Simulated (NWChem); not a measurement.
System: Al2H2F4; SMILES of its parts [F][AlH][F].[AlH]([F])[F]

Here is an NWChem input.

```
start job
memory heap 200 mb stack 900 mb global 1100 mb
geometry units angstroms noautoz
  Al     0.000000     1.278319     0.000000
  Al     0.000000    -1.278319     0.000000
  H      0.000000     0.000000     1.173920
  F      1.443883     2.068626     0.000000
  F     -1.443883     2.068626     0.000000
  H      0.000000     0.000000    -1.173920
  F      1.443883    -2.068626     0.000000
  F     -1.443883    -2.068626     0.000000
end
basis spherical
  * library def2-svp
end
dft
  xc scan
  iterations 150
  mulliken
end
task dft energy
```

Structure relaxed at the B3LYP/6-31G* (spherical d) level.

Problem. What results follow from this input? (SCAN/def2-SVP.) Quantities: energy (Ha); highest occupied level (eV); orbital gap (eV).

Solution. 
```
Item                           Value
---------------------------  -------
energy (Ha)                  -885.17
highest occupied level (eV)    -9.41
orbital gap (eV)                7.19
```
